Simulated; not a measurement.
Results of a calculation; reference values are marked as such.
All-electron atom: Nb3+ in [Kr] 4d2.

Code: a radial shooting solver on a logarithmic mesh with Libxc functionals. Model: scalar-relativistic Kohn-Sham, LDA (Slater exchange, VWN5 correlation), spin-unpolarised, spherical densities, point nucleus.

Energy parts (hartree):
total: -3813.86749
kinetic: 3925.81993
electron-nucleus: -9149.23453
Hartree: 1523.21322
exchange-correlation: -113.66611

Orbitals (lengths in bohr, moments of r in powers of bohr):
| orbital | occ. | eigenvalue (hartree) | <r^4> |
|---|---|---|---|
| 1s | 2 | -691.3745 | 8.017e-06 |
| 2s | 2 | -97.73068 | 0.001499 |
| 2p | 6 | -87.45635 | 0.001073 |
| 3s | 2 | -17.24600 | 0.07938 |
| 3p | 6 | -13.88800 | 0.08829 |
| 3d | 10 | -8.38093 | 0.1003 |
| 4s | 2 | -3.27198 | 3.324 |
| 4p | 6 | -2.37978 | 5.338 |
| 4d | 2 | -1.13177 | 20.38 |
| 5s | 0 | -0.94558 | 105.3 |
| 5p | 0 | -0.73088 | 190.1 |
| 5d | 0 | -0.44155 | 724.2 |
| 4f | 0 | -0.36497 | 609.5 |

The highest occupied level is 4d at -30.797 eV. Summed over all electrons, <r^2> = 25.24 bohr^2, which gives a Langevin (diamagnetic) susceptibility term of -20 x 10^-6 cm^3/mol.

The calculation behind this needed 0.11 s on one thread (processor not recorded).
